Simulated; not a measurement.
A set of 12 reactions (group exchange), with CCSD(T)/CBS values in kJ/mol:

```
                                                            reaction      ΔE
                         `BOC[SiH](F)F` + BH₃ → `BB` + `OC[SiH](F)F`   150.4
                         `CB(S)O[SiH3]` + CH₄ → `CB(C)O[SiH3]` + H₂S    75.0
                    `OC[SiH]1BO1` + GeH₄ → `[GeH3][SiH]1BO1` + CH₃OH   -33.9
                             `CCCCCCCS` + `COC` → `CCCCOC` + `CCCCS`   -16.4
                       `S[SiH2]CCl` + `OCF` → `OC(F)[SiH2]S` + `CCl`    16.4
             `B[CH2][AlH][CH3]` + `C#CO` → `C#[C][AlH][CH3]` + `BCO`   -27.5
           `C[SiH](O)[SiH](O)O` + `OI` → `C[SiH](O)I` + `O[SiH](O)O`  -389.4
               `O[SiH](I)[SiH2]F` + `BC` → `CB[SiH](O)I` + `F[SiH3]`    -5.0
                   `C[CH](C)[Mg][OH]` + CH₄ → `CC(C)C` + `[OH][MgH]`     0.2
       `O[SiH2][SiH2]O` + `[F][SnH3]` → `O[SiH2][SiH2][SnH3]` + `OF`   519.1
`C#C[SiH2][GeH3]` + `F[CH2][AlH2]` → `C#C[SiH2][CH](F)[AlH2]` + GeH₄     1.7
      `B[CH2][AlH][CH3]` + `O/C=C\I` → `[CH3][AlH]/[CH]=C/I` + `BCO`    69.2
```

Calculated with an electronic-structure code (gas phase, PBE0-D4/def2-TZVP geometries, no zero-point term in ΔE). CBS: MP2 limit from def2 TZ/QZ plus the TZ coupled-cluster correction, frozen cores. This one scheme is used for every species. Double bonds are as drawn, so ΔE can hold a change between cis and trans. Functionals use def2-TZVPP. B3LYP here is the variant with VWN-RPA as its local correlation; programs differ in this. def2 core potentials past Kr. For Ge, I, Mg, Sn outer-core shells are correlated without core-valence functions, which leaves a few kJ/mol of doubt a bond. Scalar relativity is left out up to krypton. Each species was taken in one conformer, which may not be the lowest. Close contacts that the SMILES don't draw, and that count in the energies: O···B 1.68 Å in `BCO`.

Give the mean, mean absolute and largest difference (level minus CCSD(T)/CBS, kJ/mol) for: r2SCAN-D4, PBE0-D4, B3LYP-D4, ωB97X-V, ωB97M-V, B2PLYP, PBE, r2SCAN, B3LYP, SCS-MP2/def2-TZVPP, CCSD/def2-TZVPP, CCSD(T)/def2-TZVPP, SCS-MP2/def2-QZVPP, MP2/CBS(def2). (An estimate is asked.)

Computed: 
```json
{"level": "r2SCAN-D4", "mean": "-1.9", "mean absolute": "6.2", "largest": "-15.9"}
{"level": "PBE0-D4", "mean": "-1.2", "mean absolute": "8.2", "largest": "-29.8"}
{"level": "B3LYP-D4", "mean": "2.0", "mean absolute": "6.0", "largest": "18.3"}
{"level": "ωB97X-V", "mean": "-0.6", "mean absolute": "5.5", "largest": "11.3"}
{"level": "ωB97M-V", "mean": "-1.3", "mean absolute": "4.2", "largest": "-9.1"}
{"level": "B2PLYP", "mean": "1.8", "mean absolute": "2.8", "largest": "7.8"}
{"level": "PBE", "mean": "-1.2", "mean absolute": "12.4", "largest": "-46.5"}
{"level": "r2SCAN", "mean": "-2.0", "mean absolute": "5.9", "largest": "-14.6"}
{"level": "B3LYP", "mean": "2.4", "mean absolute": "6.3", "largest": "16.9"}
{"level": "SCS-MP2/def2-TZVPP", "mean": "0.5", "mean absolute": "4.9", "largest": "12.3"}
{"level": "CCSD/def2-TZVPP", "mean": "-0.8", "mean absolute": "2.5", "largest": "-5.8"}
{"level": "CCSD(T)/def2-TZVPP", "mean": "-1.5", "mean absolute": "2.8", "largest": "-11.9"}
{"level": "SCS-MP2/def2-QZVPP", "mean": "1.7", "mean absolute": "5.0", "largest": "21.6"}
{"level": "MP2/CBS(def2)", "mean": "1.7", "mean absolute": "6.3", "largest": "27.7"}
```

The largest T1 diagnostic in the set is 0.015, for `[GeH3][SiH]1BO1` (customary mark 0.02).

CCSD(T)/CBS is a level of theory with its own doubt, and the functionals carry their triple-zeta basis error, so these figures describe this set and don't rank the functionals.

Wall-clock times of runs on species here (3 to 24 atoms): PBE0-D4/def2-TZVPP single point (44 runs), 0.25 to 8.5 s each on 2 to 4 threads, plus one NVIDIA H100 GPU for 3 of the runs; r2SCAN-D4/def2-TZVPP single point (44 runs), 0.45 to 10 s each on 2 to 4 threads, plus one NVIDIA H100 GPU for 3 of the runs; wB97X-V/def2-TZVPP single point (44 runs), 0.45 to 16 s each on 2 to 4 threads, plus one NVIDIA H100 GPU for 3 of the runs; CCSD(T)/def2-QZVPP single point (13 runs), 4.6 to 87 s each on 2 to 4 threads, plus one NVIDIA H100 GPU for 2 of the runs; PBE0-D4/def2-TZVP relaxation (44 runs), 0.6 s to 5 min each on 2 to 4 threads, plus one NVIDIA H100 GPU for 3 of the runs; PBE0-D4/def2-TZVP vibrational analysis (32 runs), 1.7 s to 5.7 min each on 2 to 4 threads. They ran on various AMD EPYC, Arm Neoverse and Intel Xeon processors (where recorded). Some hosts and some GPUs were shared, and the program was a development build.
